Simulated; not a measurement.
Relaxation of CH7B5S⁻, that is [closo-1-(SMe)B5H4]2- with one electron fewer with UKS PBE-D4/def2-SVPD.

```sh
$ dft run in.yaml --threads 4 --pin off --events-out ev --progress --plain --max-ram 4787MiB
```

```yaml
crystal:
  periodic: [false, false, false]
  atoms:
    - {symbol: B, position_ang: [-0.052916, -0.048358, 1.945904]}
    - {symbol: B, position_ang: [0.316109, -1.324682, 0.687362]}
    - {symbol: B, position_ang: [0.352008, 0.347448, 0.381164]}
    - {symbol: B, position_ang: [-0.982698, -1.472461, 1.725190]}
    - {symbol: B, position_ang: [-1.206854, -0.270277, 0.563422]}
    - {symbol: H, position_ang: [0.225945, 0.501218, 3.016598]}
    - {symbol: H, position_ang: [1.077217, -2.170348, 0.207400]}
    - {symbol: S, position_ang: [1.301933, 1.641199, -0.565923]}
    - {symbol: C, position_ang: [0.786060, 1.310432, -2.309443]}
    - {symbol: H, position_ang: [1.060502, 0.274418, -2.601500]}
    - {symbol: H, position_ang: [1.285132, 2.034643, -2.994938]}
    - {symbol: H, position_ang: [-0.316056, 1.408844, -2.402373]}
    - {symbol: H, position_ang: [-1.613426, -2.286554, 2.390336]}
    - {symbol: H, position_ang: [-2.232965, 0.054488, -0.043188]}
basis:
  gaussian: {orbitals: def2-SVPD}
total_charge: -1
magnetization: {spin_polarized: true, initial_magnetization: 1}
hamiltonian: {xc: pbe, dispersion: d4}
scf: {lower_state_search: "off"}
output: {orbitals: {seedname: orbitals}}
relax: {f_tol: 0.02, max_steps: 100}
```

Run time 18 s (4 threads of Intel Xeon on a shared host).

Positions (Å) and forces (eV/Å) at steps 1, 2, 3, 4, 6 of 6:

```xyz
14
step=1 energy=-15350.7225 eV
B    -0.053   -0.048    1.946    0.453   -0.254    0.687
B     0.316   -1.325    0.687   -0.287   -0.053   -0.678
B     0.352    0.347    0.381    0.641    1.478   -0.218
B    -0.983   -1.472    1.725   -0.419    0.303    0.978
B    -1.207   -0.270    0.563   -0.032   -0.853   -1.032
H     0.226    0.501    3.017   -0.080   -0.169   -0.299
H     1.077   -2.170    0.207   -0.205    0.226    0.118
S     1.302    1.641   -0.566   -0.604   -0.858    0.386
C     0.786    1.310   -2.309   -0.050   -0.020   -0.129
H     1.061    0.274   -2.602    0.024    0.134    0.058
H     1.285    2.035   -2.995   -0.076   -0.122    0.176
H    -0.316    1.409   -2.402    0.128    0.039    0.027
H    -1.613   -2.287    2.390    0.217    0.229   -0.223
H    -2.233    0.054   -0.043    0.291   -0.081    0.149
14
step=2 energy=-15350.9103 eV
B    -0.031   -0.056    1.950    0.172   -0.166    0.281
B     0.290   -1.315    0.658   -0.265    0.047   -0.282
B     0.353    0.380    0.396    0.302    0.672   -0.113
B    -0.987   -1.440    1.759   -0.082    0.295    0.372
B    -1.190   -0.309    0.515    0.083   -0.498   -0.403
H     0.248    0.482    3.013   -0.027   -0.045   -0.092
H     1.037   -2.156    0.175   -0.050    0.073    0.040
S     1.287    1.637   -0.553   -0.293   -0.415    0.189
C     0.777    1.305   -2.294   -0.007   -0.012   -0.020
H     1.062    0.274   -2.583   -0.001    0.046    0.017
H     1.283    2.030   -2.965   -0.029   -0.040    0.062
H    -0.321    1.410   -2.394    0.046    0.009    0.009
H    -1.607   -2.244    2.423    0.061    0.037   -0.108
H    -2.201    0.002   -0.100    0.090   -0.003    0.049
14
step=3 energy=-15350.9592 eV
B    -0.011   -0.058    1.958    0.029   -0.011   -0.009
B     0.267   -1.298    0.631    0.158   -0.062    0.013
B     0.355    0.412    0.414    0.012    0.016    0.019
B    -0.984   -1.402    1.777   -0.066   -0.058    0.106
B    -1.169   -0.341    0.475   -0.168    0.102   -0.049
H     0.265    0.473    3.018    0.004    0.012    0.008
H     1.011   -2.133    0.148    0.021   -0.008   -0.008
S     1.278    1.631   -0.539    0.031    0.032   -0.059
C     0.765    1.290   -2.275    0.009    0.009    0.027
H     1.050    0.260   -2.560   -0.003   -0.015   -0.001
H     1.276    2.014   -2.940    0.003    0.005   -0.014
H    -0.330    1.402   -2.374   -0.012   -0.005   -0.001
H    -1.602   -2.222    2.414   -0.011   -0.034   -0.021
H    -2.170   -0.028   -0.146   -0.008    0.017   -0.011
14
step=4 energy=-15350.9617 eV
B    -0.010   -0.060    1.960   -0.002   -0.036   -0.007
B     0.274   -1.296    0.634   -0.004    0.019    0.021
B     0.357    0.416    0.415   -0.046   -0.028    0.033
B    -0.989   -1.405    1.778    0.010    0.054   -0.035
B    -1.174   -0.334    0.475    0.016   -0.017    0.012
H     0.266    0.472    3.021    0.006    0.008    0.003
H     1.022   -2.129    0.151    0.003    0.002   -0.001
S     1.282    1.632   -0.542    0.018    0.010   -0.025
C     0.764    1.288   -2.275   -0.003    0.000    0.016
H     1.046    0.256   -2.557   -0.002   -0.005    0.000
H     1.273    2.008   -2.945    0.000   -0.001   -0.003
H    -0.332    1.401   -2.372   -0.004   -0.003   -0.002
H    -1.607   -2.234    2.403    0.002   -0.011   -0.011
H    -2.173   -0.016   -0.147    0.005    0.006   -0.001
14
step=6 energy=-15350.9628 eV
B    -0.008   -0.062    1.966    0.003   -0.001    0.002
B     0.285   -1.284    0.639    0.002   -0.001    0.005
B     0.362    0.427    0.425    0.004    0.011    0.002
B    -0.994   -1.399    1.764   -0.009   -0.011   -0.009
B    -1.164   -0.326    0.467    0.006    0.002   -0.004
H     0.264    0.468    3.029   -0.002   -0.001   -0.002
H     1.040   -2.112    0.157   -0.001    0.000    0.001
S     1.298    1.630   -0.544   -0.002   -0.007    0.000
C     0.753    1.277   -2.266   -0.005    0.000   -0.005
H     1.017    0.239   -2.541   -0.002    0.004    0.002
H     1.261    1.984   -2.951   -0.002   -0.003    0.003
H    -0.344    1.401   -2.349    0.005    0.001    0.002
H    -1.614   -2.243    2.368    0.004    0.008    0.005
H    -2.155    0.000   -0.165   -0.001   -0.002    0.000
```
